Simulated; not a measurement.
Reaction (ligand exchange at a Ge–N bond): `C[N](C)[Ge][NH2]` + dimethylamine → `C[N](C)[Ge][N](C)C` + NH₃

Isolated molecules relaxed with PBE0-D4/def2-TZVP; ΔE leaves out vibrations. CBS: MP2 limit from def2 TZ/QZ plus the TZ coupled-cluster correction, frozen cores. This one scheme is used for every species. DFT in def2-TZVPP. B3LYP here is the variant with VWN-RPA as its local correlation; programs differ in this. For Ge outer-core shells are correlated without core-valence functions, which leaves a few kJ/mol of doubt a bond. Scalar relativity is left out up to krypton. Each species was taken in one conformer, which may not be the lowest.

```tsv
level	ΔE (kcal/mol)	difference from CCSD(T)/CBS
PBE-D4	0.6	-0.1
BLYP-D4	0.2	-0.5
B97M-V	1.5	0.8
CAM-B3LYP-D4	2.3	1.6
r2SCAN	2.0	1.3
B3LYP	4.2	3.5
CAM-B3LYP	4.3	3.6
HF/def2-SVP	6.4	5.7
CCSD/def2-SVP	1.7	1.0
MP2/CBS(def2)	-0.2	-0.9
CCSD(T)/CBS	0.7	0
```

Largest T1 diagnostic among the species: 0.014.

Leaving LDA and LC-ωPBE aside and taking each functional with its dispersion term where it has one, the values, not all of them listed here, spread over 2.7 kcal/mol, from revPBE-D4 to B2PLYP. LDA lies −2.1 kcal/mol from PBE without D4. From BLYP to BHLYP (50 % exact exchange), in def2-TZVPP and without D4, ΔE moves by +0.9 kcal/mol.

CCSD(T)/CBS has its own doubt, a few kJ/mol and more with outer-core shells, so smaller differences from it don't rank the levels.

Wall times of runs on species here (4 to 19 atoms): revPBE-D4/def2-TZVPP single point (4 runs), 0.56 to 3.8 s each on 2 to 4 threads, plus one NVIDIA H100 GPU for one of the runs; PBE0-D4/def2-TZVP vibrational analysis (3 runs), 7.5 s to 4.8 min each on 2 to 4 threads. They ran on AMD EPYC 7R13 or Arm Neoverse V2 (where recorded). Some hosts and some GPUs were shared with other jobs. The program was a development build.
